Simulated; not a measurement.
PBE against PBE0 for WC. Each level is taken at its own relaxed geometries (where no basis is named, def2-TZVP with def2 ECPs; DFT functionals carry a dispersion term only where D3 is named).

The structure compared is the lowest at PBE0 among those that both levels reach and that pass the checks made (modes over 15 cm⁻¹, clear bonding, no singlet with degenerate open orbitals and, where defined, T1 under 0.022 for singlets or 0.03 for open shells and <S²> within 0.1 of the pure value). Its geometry at PBE:

```xyz
2

W     -0.0199    -0.0274    -0.8579
C      0.0199     0.0274     0.8579
```
Charge 0, spin multiplicity 3.

```
quantity                              PBE  r2SCAN  B3LYP (VWN5)  PBE0
----------------------------------  -----  ------  ------------  ----
quintet above triplet (kcal/mol)      5.7       -           8.0   ___
mean C–W bond of the triplet (Å)    1.717   1.716         1.706   ___
highest mode of the triplet (cm⁻¹)    998    1009          1005   ___
```

Problem. Estimate the withheld PBE0 values from the levels shown.

Solution. 
- quintet above triplet (kcal/mol), PBE0: 2.9
- mean C–W bond of the triplet (Å), PBE0: 1.699
- highest mode of the triplet (cm⁻¹), PBE0: 1029

PBE − PBE0: quintet above triplet (kcal/mol) +2.8; mean C–W bond of the triplet (Å) +0.018; highest mode of the triplet (cm⁻¹) -32.

A dash: that level gave no like point that passes the checks.

Energy differences are electronic, without zero-point terms. Open shells are unrestricted. Multiplicity 1 is left out (<S²> = 0.950 at PBE0). Multiplicity 7 is left out (unconverged or unlike at the two levels, or too high above the lowest end found). The multiplicity alone is fixed; the levels may sit in different spatial states. CCSD(T) was run as well and its T1 diagnostic is 0.061 or more at all its ends: a warning sign that the checks above can't see in DFT.

PBE0 is itself an approximate functional, so these are differences between two approximations. Differences are taken before rounding.
Like structures have the same bonds, angles within 12° and torsions within 30°; open shells and d-metal species must also agree within 0.045 Å and 12 % in the top mode, and such a diatomic may not be both longer by over 0.015 Å and stiffer by over 3 % at one level, to screen out the grossest mismatches of electronic state.
Spin–orbit coupling is left out, which matters for heavy atoms.
Bonds are judged by distance (1.2 times the sum of covalent radii, 1.32 for bridging hydrogen, 1.5 where pieces are held stiffly; atoms across a flat four-ring of two O, N, S or halogen bridges, and doubly bridged s-block atoms, are not joined).
